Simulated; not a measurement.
Reactions of `CCCCC(C)Cl`.

Calculated with an electronic-structure code (gas phase, PBE0-D4/def2-TZVP geometries, no zero-point term in ΔE). CCSD(T)/CBS adds triple-zeta CCSD(T) − MP2 to the extrapolated MP2 energy (def2 sets, frozen cores). This one scheme is used for every species, atoms too. For atomizations the MP2-based limit and the directly extrapolated one differ by several kJ/mol either way, and by 10 to 25 for some Ge, Se and Sn compounds, so smaller differences from it don't rank the levels. No spin–orbit coupling; open shells (•) take unrestricted orbitals. Spin–orbit coupling would lower the free atoms: a little for C, Cl. Elements past krypton have def2 core potentials. For Ga, Sn, Te outer-core shells are correlated without core-valence functions, so the limit isn't a true one: a few kJ/mol of doubt a bond, and 10 to 20 or more in all where bonds break to atoms. Scalar relativity is left out up to krypton. One conformer a species, not always the lowest.

**Question.** Order these by ΔE at CCSD(T)/CBS, lowest first. (An estimate is asked.)
A. `CCCCC(C)Cl` + `OCF` → `CC(Cl)OCF` + `CCCC`
B. `CCCCC(C)Cl` + `CCN` → `CCCCCCN` + `CCCl`
C. `CCCCC(C)Cl` + H₂Te → `CCC[TeH]` + `CC(C)Cl`
D. `CCCCC(C)Cl` + `[OH][SnH3]` → `CC[O][SnH3]` + `CCC(C)Cl`
E. `CCCCC(C)Cl` + `C[O][Ga]([OH])[O]C` → `C[O][Ga]([O]C)[O]C` + `CCCCCCl`
F. `CCCCC(C)Cl` → 6 C• + Cl• + 13 H•
G. `CCCCC(C)Cl` + `C=C=N` → `C=C=NC` + `CCCCCCl`

**Answer.** C (-8.5 kJ/mol), B (+14.7 kJ/mol), A (+24.7 kJ/mol), G (+33.0 kJ/mol), D (+41.3 kJ/mol), E (+74.4 kJ/mol), F (+7833.7 kJ/mol).

Largest T1 diagnostic: 0.015, for `C=C=N`.

Wall-clock times of runs on species here (3 to 22 atoms): PBE0-D4/def2-TZVP relaxation (18 runs), 1.4 to 79 s each on 2 to 4 threads, plus one NVIDIA H100 GPU for 5 of the runs; PBE0-D4/def2-TZVP vibrational analysis (13 runs), 1.5 s to 3.4 min each on 2 to 4 threads, plus one NVIDIA H100 GPU for one of the runs. They ran on various AMD EPYC, Arm Neoverse and Intel Xeon processors (where recorded). Some hosts and some GPUs were shared, so the times are rough. The program was a development build.
